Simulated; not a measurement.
`CC(=O)C#N` and `C[C](=O)[SnH3]` differ in one atom or group.

PBE0-D4/def2-TZVP geometries, multiplicity 1.

Elements past krypton have def2 core potentials.

```
                                        property  `CC(=O)C#N`
size of the dipole moment (B3LYP/def2-TZVPP) / D         3.52
  size of the dipole moment (PBE/def2-TZVPP) / D         3.43
              HOMO energy (PBE0/def2-TZVPP) / eV        -8.80
               LUMO energy (PBE/def2-TZVPP) / eV        -3.54
            HOMO–LUMO gap (PBE0/def2-TZVPP) / eV         6.30
              LUMO energy (PBE0/def2-TZVPP) / eV        -2.50
```

**Question.** What does the change do to each property? (An estimate is asked.)

**Answer.** The calculation gave: 
| property | `C[C](=O)[SnH3]` | shift |
| --- | --- | --- |
| size of the dipole moment (B3LYP/def2-TZVPP) / D | 2.31 | -1.21 |
| size of the dipole moment (PBE/def2-TZVPP) / D | 2.18 | -1.25 |
| HOMO energy (PBE0/def2-TZVPP) / eV | -6.68 | 2.12 |
| LUMO energy (PBE/def2-TZVPP) / eV | -2.21 | 1.33 |
| HOMO–LUMO gap (PBE0/def2-TZVPP) / eV | 5.63 | -0.67 |
| LUMO energy (PBE0/def2-TZVPP) / eV | -1.05 | 1.45 |

With PBE0 the HOMO rises by 2.12 eV and the LUMO rises by 1.45 eV, so the gap narrows by about 0.67 eV. PBE moves the HOMO by 1.65 eV and ωB97M-V by 2.40 eV. Dipoles are sizes alone; their direction can turn.

B3LYP here is the variant with VWN-RPA as its local correlation; programs differ in this.

Positive LUMOs are unbound, so they and the gaps depend on the basis.

Wall times of runs on species here (8 to 10 atoms): PBE0-D4/def2-TZVPP single point (2 runs), 2.1 to 2.7 s each on 2 to 4 threads; PBE0-D4/def2-TZVP vibrational analysis, 73 s on one NVIDIA H100 GPU, with 2 threads. They ran on AMD EPYC 7R13 or Arm Neoverse V1. The hosts and some GPUs were shared, so the times are rough. The program was a development build.
